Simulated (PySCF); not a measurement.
# Basis-set dependence of population analyses: `C#CC#CB(Cl)Cl`

C4HBCl2.
Geometry (PBE0-D3(BJ)/def2-SVP, Å), atoms numbered from 1 in this order:
```
atom  x, y, z in Å
C1     2.9900   -0.0434   -0.1630
C2     1.7912   -0.0269    0.0476
C3     0.4466   -0.0128    0.2883
C4    -0.7603    0.0029    0.5048
B5    -2.2445    0.0262    0.7786
Cl6   -3.1017    1.5480    0.8446
Cl7   -3.1160   -1.4667    1.0339
H8     4.0484   -0.0471   -0.3518
```

PBE0 throughout (PySCF), one geometry, spherical d and f functions. Geometry: PBE0-D3(BJ)/def2-SVP; no solvent, vibrations or thermal averaging. Atoms taken as equivalent share a column and are averaged.

Mulliken charges (e):

```
        basis  functions      C1      C2      C3      C4      B5  Cl6/Cl7      H8
       STO-3G         44  -0.071  -0.028  -0.002  -0.086  +0.310   -0.135  +0.147
        6-31G         73  -0.467  +0.163  +0.229  -0.274  -0.036   +0.017  +0.351
     pcSseg-0         73  -0.179  -0.046  -0.120  -0.154  +0.501   -0.156  +0.310
       6-31G*        108  -0.844  +0.549  +0.604  -0.537  +0.040   -0.051  +0.291
      cc-pVDZ        111  -0.757  +0.537  +0.550  -0.354  +0.128   -0.060  +0.017
     def2-SVP        111  -0.347  +0.295  +0.317  -0.289  +0.034   -0.042  +0.074
  aug-cc-pVDZ        178  +0.883  +0.037  +0.677  -0.239  -0.062   -0.212  -0.871
6-311+G(2d,p)        211  -0.397  +0.570  -0.508  -0.073  +0.520   -0.140  +0.169
      cc-pVTZ        232  -0.409  +0.375  +0.435  -0.578  +0.124   -0.054  +0.161
    def2-TZVP        235  -0.139  +0.011  -0.038  -0.031  +0.167   -0.085  +0.199
     IGLO-III        273  -0.126  -0.051  -0.035  -0.084  +0.275   -0.075  +0.172
```

IAO charges (e):

```tsv
basis	functions	C1	C2	C3	C4	B5	Cl6/Cl7	H8
STO-3G	44	-0.087	-0.047	+0.020	-0.113	+0.044	+0.001	+0.180
6-31G	73	-0.148	-0.025	+0.034	-0.132	+0.095	-0.022	+0.220
pcSseg-0	73	-0.134	-0.031	+0.031	-0.128	+0.095	-0.022	+0.212
6-31G*	108	-0.144	-0.029	+0.029	-0.137	+0.132	-0.033	+0.215
cc-pVDZ	111	-0.154	-0.026	+0.024	-0.133	+0.136	-0.032	+0.218
def2-SVP	111	-0.148	-0.028	+0.021	-0.130	+0.127	-0.027	+0.211
aug-cc-pVDZ	178	-0.161	-0.025	+0.025	-0.133	+0.141	-0.035	+0.223
6-311+G(2d,p)	211	-0.161	-0.025	+0.025	-0.134	+0.135	-0.031	+0.223
cc-pVTZ	232	-0.161	-0.025	+0.025	-0.135	+0.141	-0.034	+0.223
def2-TZVP	235	-0.162	-0.025	+0.025	-0.134	+0.138	-0.032	+0.222
IGLO-III	273	-0.163	-0.025	+0.023	-0.133	+0.131	-0.028	+0.223
```

Hirshfeld charges (e):

```csv
basis,functions,C1,C2,C3,C4,B5,Cl6/Cl7,H8
STO-3G,44,-0.027,-0.022,+0.009,-0.093,+0.297,-0.130,+0.097
6-31G,73,-0.045,-0.021,+0.013,-0.105,+0.160,-0.059,+0.117
pcSseg-0,73,-0.038,-0.025,+0.010,-0.116,+0.144,-0.044,+0.114
6-31G*,108,-0.047,-0.025,+0.008,-0.098,+0.175,-0.066,+0.118
cc-pVDZ,111,-0.047,-0.026,+0.005,-0.104,+0.155,-0.048,+0.114
def2-SVP,111,-0.047,-0.026,+0.004,-0.111,+0.146,-0.038,+0.111
aug-cc-pVDZ,178,-0.045,-0.028,+0.001,-0.111,+0.160,-0.045,+0.113
"6-311+G(2d,p)",211,-0.044,-0.029,+0.001,-0.111,+0.153,-0.042,+0.113
cc-pVTZ,232,-0.047,-0.026,+0.004,-0.107,+0.158,-0.047,+0.113
def2-TZVP,235,-0.047,-0.027,+0.003,-0.109,+0.158,-0.045,+0.113
IGLO-III,273,-0.047,-0.028,-0.001,-0.115,+0.150,-0.036,+0.113
```

ESP-fitted charges (e):

| basis | functions | C1 | C2 | C3 | C4 | B5 | Cl6/Cl7 | H8 |
| --- | --- | --- | --- | --- | --- | --- | --- | --- |
| STO-3G | 44 | -0.216 | +0.046 | +0.064 | -0.270 | +0.583 | -0.216 | +0.225 |
| 6-31G | 73 | -0.378 | +0.165 | -0.027 | -0.159 | +0.389 | -0.153 | +0.316 |
| pcSseg-0 | 73 | -0.363 | +0.135 | -0.001 | -0.233 | +0.519 | -0.189 | +0.321 |
| 6-31G* | 108 | -0.409 | +0.218 | -0.140 | -0.019 | +0.199 | -0.089 | +0.328 |
| cc-pVDZ | 111 | -0.403 | +0.214 | -0.154 | -0.003 | +0.155 | -0.067 | +0.323 |
| def2-SVP | 111 | -0.415 | +0.240 | -0.193 | +0.029 | +0.136 | -0.060 | +0.323 |
| aug-cc-pVDZ | 178 | -0.459 | +0.279 | -0.199 | +0.022 | +0.160 | -0.072 | +0.341 |
| 6-311+G(2d,p) | 211 | -0.473 | +0.296 | -0.231 | +0.069 | +0.090 | -0.050 | +0.348 |
| cc-pVTZ | 232 | -0.457 | +0.272 | -0.195 | +0.025 | +0.136 | -0.061 | +0.341 |
| def2-TZVP | 235 | -0.473 | +0.294 | -0.221 | +0.052 | +0.112 | -0.056 | +0.346 |
| IGLO-III | 273 | -0.479 | +0.311 | -0.252 | +0.086 | +0.080 | -0.046 | +0.346 |

Task: Which scheme is steadiest as the basis changes?

Result: Largest range over the bases for any column: IAO 0.10 e, Hirshfeld 0.15 e, ESP-fitted 0.50 e, Mulliken 1.73 e. IAO charges move least and Mulliken charges most, counted in e. Without the minimal STO-3G basis the ranges are IAO 0.05, Hirshfeld 0.03, ESP-fitted 0.44, Mulliken 1.73 e.

Task: How much do the charges still move between the two largest bases, def2-TZVP and IGLO-III?

Result: At most, over all atoms: Mulliken 0.108 e, IAO 0.007 e, Hirshfeld 0.009 e, ESP-fitted 0.034 e.

Task: What do the same runs give for the total energy, the frontier levels and the dipole moment?

Result: 
```json
{"basis": "STO-3G", "energy (Eh)": "-1085.5424", "HOMO (eV)": "-6.30", "LUMO (eV)": "-0.72", "μ (D)": "2.97"}
{"basis": "6-31G", "energy (Eh)": "-1097.6038", "HOMO (eV)": "-7.86", "LUMO (eV)": "-2.75", "μ (D)": "3.08"}
{"basis": "pcSseg-0", "energy (Eh)": "-1096.2928", "HOMO (eV)": "-8.21", "LUMO (eV)": "-2.99", "μ (D)": "3.11"}
{"basis": "6-31G*", "energy (Eh)": "-1097.6741", "HOMO (eV)": "-7.70", "LUMO (eV)": "-2.66", "μ (D)": "2.67"}
{"basis": "cc-pVDZ", "energy (Eh)": "-1097.7397", "HOMO (eV)": "-7.79", "LUMO (eV)": "-2.69", "μ (D)": "2.31"}
{"basis": "def2-SVP", "energy (Eh)": "-1097.3026", "HOMO (eV)": "-7.83", "LUMO (eV)": "-2.68", "μ (D)": "2.15"}
{"basis": "aug-cc-pVDZ", "energy (Eh)": "-1097.7486", "HOMO (eV)": "-7.91", "LUMO (eV)": "-2.85", "μ (D)": "2.31"}
{"basis": "6-311+G(2d,p)", "energy (Eh)": "-1097.7882", "HOMO (eV)": "-7.92", "LUMO (eV)": "-2.87", "μ (D)": "2.25"}
{"basis": "cc-pVTZ", "energy (Eh)": "-1097.8148", "HOMO (eV)": "-7.88", "LUMO (eV)": "-2.80", "μ (D)": "2.25"}
{"basis": "def2-TZVP", "energy (Eh)": "-1097.8056", "HOMO (eV)": "-7.89", "LUMO (eV)": "-2.82", "μ (D)": "2.22"}
{"basis": "IGLO-III", "energy (Eh)": "-1097.7984", "HOMO (eV)": "-7.89", "LUMO (eV)": "-2.82", "μ (D)": "2.14"}
```

The dipole is fixed by the density alone, so its range of 0.97 D shows that the density itself changes with the basis, not only its division among atoms.

Time and hardware: 11 timed runs behind this (inputs of 8 atoms) took 3 to 35 s of wall time each (median 10 s), on one thread of Arm Neoverse V1. For example: PBE0/STO-3G NMR shielding, 3 s; PBE0/6-31G NMR shielding, 6.2 s; PBE0/6-31G* NMR shielding, 9.1 s; PBE0/aug-cc-pVDZ NMR shielding, 20 s; PBE0/cc-pVTZ NMR shielding, 29 s; PBE0/IGLO-III NMR shielding, 35 s. This isn't a like-for-like benchmark. The hosts were shared with other jobs.
